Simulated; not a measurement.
Results of a calculation; reference values are marked as such.
Fl, 114 electrons, occupied as [Rn] 5f14 6d9.5 7s2 7p2.5 (fractional occupations, a model configuration).

Code: a radial shooting solver on a logarithmic mesh with Libxc functionals. Model: scalar-relativistic Kohn-Sham, r2SCAN, spin-polarised, spherical densities, finite nucleus; open shells are filled with parallel spins first (spin-orbit coupling, left out, can overturn this in heavy ions); meta-GGA in the generalised Kohn-Sham scheme; Fermi nuclear charge, rms radius 6.1 fm (estimated from 0.836 A^(1/3) + 0.57 fm).

Energy parts (eV):
total: -1339808.55
kinetic: 1802601.34
electron-nucleus: -3596602.40
Hartree: 473389.79
exchange-correlation: -19197.28

Orbitals (lengths in bohr, moments of r in powers of bohr; r(max) is where P^2 peaks; r(90%) holds 90 % of the orbital's charge):
| orbital | occ. | eigenvalue (eV) | r(90%) | <r^2> | r(max) | <r^4> |
|---|---|---|---|---|---|---|
| 1s up | 1 | -202028.9 | 0.0181 | 0.0001318 | 0.005005 | 5.537e-08 |
| 1s down | 1 | -202028.8 | 0.0181 | 0.0001318 | 0.005005 | 5.537e-08 |
| 2s up | 1 | -41553.15 | 0.0631 | 0.001910 | 0.03306 | 6.644e-06 |
| 2s down | 1 | -41553.11 | 0.0631 | 0.001910 | 0.03306 | 6.644e-06 |
| 2p up | 3 | -30794.73 | 0.0669 | 0.002035 | 0.03107 | 8.425e-06 |
| 2p down | 3 | -30794.69 | 0.0669 | 0.002035 | 0.03107 | 8.425e-06 |
| 3s up | 1 | -11210.66 | 0.154 | 0.01248 | 0.09611 | 0.0002377 |
| 3s down | 1 | -11210.64 | 0.154 | 0.01248 | 0.09611 | 0.0002377 |
| 3p up | 3 | -8342.870 | 0.172 | 0.01525 | 0.1053 | 0.0003653 |
| 3p down | 3 | -8342.854 | 0.172 | 0.01525 | 0.1053 | 0.0003653 |
| 3d up | 5 | -6663.557 | 0.164 | 0.01311 | 0.08761 | 0.0002979 |
| 3d down | 5 | -6663.529 | 0.164 | 0.01311 | 0.08761 | 0.0002979 |
| 4s up | 1 | -3244.587 | 0.317 | 0.05571 | 0.2134 | 0.004419 |
| 4s down | 1 | -3244.548 | 0.317 | 0.05571 | 0.2134 | 0.004419 |
| 4p up | 3 | -2316.191 | 0.361 | 0.07141 | 0.2403 | 0.007363 |
| 4p down | 3 | -2316.162 | 0.361 | 0.07141 | 0.2404 | 0.007363 |
| 4d up | 5 | -1675.221 | 0.381 | 0.07724 | 0.2434 | 0.009006 |
| 4d down | 5 | -1675.184 | 0.381 | 0.07723 | 0.2434 | 0.009005 |
| 4f up | 7 | -1090.096 | 0.373 | 0.06958 | 0.2051 | 0.008111 |
| 4f down | 7 | -1090.057 | 0.373 | 0.06958 | 0.2051 | 0.008111 |
| 5s up | 1 | -860.8810 | 0.616 | 0.2149 | 0.4253 | 0.06384 |
| 5s down | 1 | -860.7664 | 0.616 | 0.2149 | 0.4253 | 0.06384 |
| 5p up | 3 | -552.8618 | 0.719 | 0.2902 | 0.4891 | 0.1180 |
| 5p down | 3 | -552.7728 | 0.719 | 0.2903 | 0.4891 | 0.1180 |
| 5d up | 5 | -317.3112 | 0.822 | 0.3701 | 0.5368 | 0.1996 |
| 5d down | 5 | -317.2256 | 0.822 | 0.3701 | 0.5368 | 0.1995 |
| 6s up | 1 | -166.7533 | 1.24 | 0.8739 | 0.8368 | 1.067 |
| 6s down | 1 | -166.4778 | 1.24 | 0.8735 | 0.8366 | 1.066 |
| 5f up | 7 | -102.1101 | 1.01 | 0.5238 | 0.5875 | 0.4505 |
| 5f down | 7 | -101.9795 | 1.01 | 0.5232 | 0.5874 | 0.4493 |
| 6p up | 3 | -81.3861 | 1.57 | 1.370 | 1.016 | 2.710 |
| 6p down | 3 | -81.0307 | 1.57 | 1.369 | 1.016 | 2.696 |
| 6d up | 5 | -19.5056 | 2.29 | 2.719 | 1.289 | 12.41 |
| 6d down | 4.5 | -18.8848 | 2.24 | 2.625 | 1.286 | 11.20 |
| 7s up | 1 | -17.6105 | 3.16 | 5.334 | 1.887 | 43.64 |
| 7s down | 1 | -16.1118 | 3.03 | 4.962 | 1.857 | 36.89 |
| 7p up | 2.5 | -4.5081 | 5.02 | 12.91 | 2.761 | 274.2 |

The highest occupied level is 7p up at -4.508 eV. The electron density at the nucleus is 4.886e+07 e/bohr^3 (large components only). Summed over all electrons, <r^2> = 93.69 bohr^2, which gives a Langevin (diamagnetic) susceptibility term of -74.2 x 10^-6 cm^3/mol. Spin moment in Bohr magnetons: 3.

Run time: the calculation behind this took 0.33 s (wall time) on one thread (processor not recorded).
